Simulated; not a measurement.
`[CH3][GaH][O][InH2]` at its PBE0-D4/def2-TZVP geometry, where that method's forces vanish. The species carries charge 0 and has multiplicity 1. In takes the def2 core potential.

```xyz
10

C     0.1324   -1.7490    0.2258
Ga   -0.4621   -0.1914    1.2722
O    -0.4892    1.4129    0.5006
In    0.1945    2.1317   -1.2135
H     0.6792   -1.4476   -0.6692
H     0.7674   -2.4043    0.8262
H    -0.7362   -2.3364   -0.0867
H    -0.9577   -0.2087    2.7597
H     1.2155    1.0673   -2.0949
H    -0.3438    3.7255   -1.5201
```

Q: What forces (eV/Å) does B3LYP-D4/def2-TZVPP give on these atoms in the Gaussian-basis code of the program? (Best estimate.)

A: The calculation gave: 
```
C1   0.069 -0.170 -0.130
Ga2 -0.060 -0.109  0.252
O3  -0.089  0.106  0.117
In4  0.086  0.113 -0.231
H5  -0.031 -0.025  0.052
H6  -0.032  0.034 -0.033
H7   0.045  0.028  0.014
H8   0.002  0.005 -0.016
H9   0.028 -0.031 -0.020
H10 -0.018  0.048 -0.005
```

B3LYP here is the variant with VWN-RPA as its local correlation; programs differ in this.

Wall-clock times of runs on this molecule (10 atoms): PBE0-D4/def2-TZVPP single point, 3.9 s; B3LYP-D4/def2-TZVPP single point, 6.5 s; PBE0-D4/def2-TZVP vibrational analysis, 2.8 min; PBE0-D4/def2-TZVP relaxation, 4.5 min. They ran on 4 threads of Arm Neoverse V1. The hosts were shared with other jobs. The program was a development build.
